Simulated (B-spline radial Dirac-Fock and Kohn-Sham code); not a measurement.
# Auger decay of the 3p1/2 hole in At²⁺

System: astatine as At²⁺ in the configuration [Xe] 4f14 5d10 6s2 6p3.

Level of theory: one-electron (LDA, Dirac) transition rates at Dirac-Fock energies; a radial finite-basis atomic code. Kinetic energies are configuration averages from the vacuum level; the two-hole energies are estimated from single-hole states.

```
transition  kinetic energy (eV)  width (meV)  share (%)
   M2-M3N5                13.10          230        1.7
   M2-M4N2                120.1          811        6.0
   M2-M5N2                240.6          901        6.6
   M2-M4N3                269.9          697        5.1
   M2-M3N6                311.0          480        3.5
   M2-M3N7                318.3          422        3.1
   M2-M4N4                497.9          288        2.1
   M2-M4N5                524.6          386        2.8
   M2-M4N6                825.3         2500       18.4
   M2-M4N7                830.3         3900       28.7
   M2-M4O1                846.5          178        1.3
   M2-M4O2                    –          140        1.0
   M2-N2N4               2505.6          141        1.0
   M2-N2N5               2528.4          224        1.6
   M2-N2N7               2832.4          149        1.1
   M2-N6N7               3533.3          150        1.1
```

A dash stands for an energy that rests on an unreliable hole state.

Coster-Kronig rates are the weakest part of this model and often come out 1.5 to 2.5 times too large. The listed channels hold 85 % of the non-radiative rate. Summed by principal shells, of 13.6 eV in all: MMN 81.3 %, MNN 9.0 %, MMO 6.9 %, MNO 1.9 %, MMP 0.6 %.

Values without a named source are computed, but for edge energies of neutral atoms, which are taken from tables.
